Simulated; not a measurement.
Reaction (redistribution): `[CH3][Al]([OH])[SiH2]F` + `N[SiH](F)[SeH]` → `[CH3][Al]([OH])[SeH]` + `N[SiH](F)[SiH2]F`

Computed with an electronic-structure code on PBE0-D4/def2-TZVP structures; ΔE is electronic, products minus reactants. CCSD(T)/CBS is the MP2 limit (def2-TZVPP, def2-QZVPP) plus CCSD(T) − MP2 in def2-TZVPP, frozen cores. Functionals use def2-TZVPP. For Se outer-core shells are correlated without core-valence functions, which leaves a few kJ/mol of doubt a bond. Scalar relativity is left out up to krypton. One conformer a species, not always the lowest.

| level | ΔE (kJ/mol) |
| --- | --- |
| r2SCAN-D4 | -50.9 |
| B2PLYP | -52.1 |
| HF/CBS(def2) | -55.0 |
| CCSD/CBS(def2) | -51.3 |

Q: What does CCSD(T)/CBS give? (An estimate is asked.)

A: the program gave: -50.9 kJ/mol. The listed levels differ from it by 0.0, -1.2, -4.1, -0.4 kJ/mol.

Largest T1 diagnostic among the species: 0.012.

CCSD(T)/CBS has its own doubt, a few kJ/mol and more with outer-core shells, so smaller differences from it don't rank the levels.

Wall-clock times of runs on species here (8 to 11 atoms): PBE0-D4/def2-TZVPP single point (4 runs), 2.8 to 3.5 s each; CCSD(T)/def2-TZVPP single point (4 runs), 99 s to 3.2 min each. They ran on 4 threads of Arm Neoverse V1 (where recorded). Some hosts were shared with other jobs. The program was a development build.
